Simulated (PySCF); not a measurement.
Isomers of C6H11N, from PBE0-D3(BJ)/def2-SVP geometry optimisation, gas phase (PySCF). One conformer each, no zero-point energy, no frequencies.

Question: Which isomer lies lowest at this level?
A. `[CH2:1]1[CH2:2][CH:3]([N:4]2[CH2:5][CH2:6]2)[CH2:7]1` with C2–C3–N4–C5 93°, C7–C1–C2–C3 -19°, C1–C2–C3–N4 139°, C3–N4–C5–C6 108°, C2–C3–C7–C1 -19°: A = 6909, B = 1756, C = 1520 MHz, dipole 1.07 D
B. `[CH2:1]=[CH:2][CH2:3][N:4]=[C:5]([CH3:6])[CH3:7]` with C1–C2–C3–N4 138°, C2–C3–N4–C5 -152°: A = 6270, B = 1240, C = 1107 MHz, dipole 2.05 D
C. `[CH2:1]1[CH2:2][C@H:3]2[CH2:4][NH:5][CH2:6][C@@H:7]12` with C7–C1–C2–C3 0°, C1–C2–C3–C4 -106°, C2–C3–C4–N5 71°, C3–C4–N5–C6 45°: A = 4371, B = 2967, C = 2298 MHz, dipole 0.94 D
D. `[CH2:1]=[N:2][CH:3]1[CH2:4][CH2:5][CH2:6][CH2:7]1` with C1–N2–C3–C4 119°, N2–C3–C4–C5 138°, C3–C4–C5–C6 -38°, C4–C5–C6–C7 42°, C5–C6–C7–C3 -30°: A = 5947, B = 1833, C = 1562 MHz, dipole 1.22 D
E. `[CH3:1][CH2:2][C:3]([CH3:4])([CH3:5])[C:6]#[N:7]` with C1–C2–C3–C4 -177°: A = 2790, B = 2426, C = 1845 MHz, dipole 3.87 D
F. `[CH2:1]=[CH:2][N:3]1[CH2:4][CH2:5][CH2:6][CH2:7]1` with C1–C2–N3–C4 1°, C2–N3–C4–C5 172°, N3–C4–C5–C6 29°, C4–C5–C6–C7 -38°, C5–C6–C7–N3 32°: A = 6071, B = 1926, C = 1541 MHz, dipole 2.10 D

Answer: E. That is 2,2-dimethylbutanenitrile (`CCC(C)(C)C#N`), 6.4 kcal/mol below the next.

```
              SMILES                                          mapped SMILES      E (Eh)  relative (kcal/mol)  relative (kJ/mol)  dipole (D)
        CCC(C)(C)C#N       [CH3:1][CH2:2][C:3]([CH3:4])([CH3:5])[C:6]#[N:7]  -289.45606                  0.0                0.0        3.87
          C=CN1CCCC1      [CH2:1]=[CH:2][N:3]1[CH2:4][CH2:5][CH2:6][CH2:7]1  -289.44587                  6.4               26.8        2.10
          C=NC1CCCC1      [CH2:1]=[N:2][CH:3]1[CH2:4][CH2:5][CH2:6][CH2:7]1  -289.44426                  7.4               31.0        1.22
C1C[C@H]2CNC[C@@H]12  [CH2:1]1[CH2:2][C@H:3]2[CH2:4][NH:5][CH2:6][C@@H:7]12  -289.44315                  8.1               33.9        0.94
         C=CCN=C(C)C       [CH2:1]=[CH:2][CH2:3][N:4]=[C:5]([CH3:6])[CH3:7]  -289.41982                 22.7               95.2        2.05
       C1CC(N2CC2)C1   [CH2:1]1[CH2:2][CH:3]([N:4]2[CH2:5][CH2:6]2)[CH2:7]1  -289.39852                 36.1              151.1        1.07
```

As drawn, the lowest has a C≡N group and a quaternary carbon, which the highest lacks; the highest has a three-membered ring and a four-membered ring, which the lowest lacks.

Time and hardware: 6 timed runs behind this (PBE0-D3(BJ)/def2-SVP geometry optimisation; inputs of 18 atoms) needed 37 s to 2 min of wall time each (median 68 s), on one thread of Arm Neoverse V1 (where recorded). Some hosts were shared with other jobs.
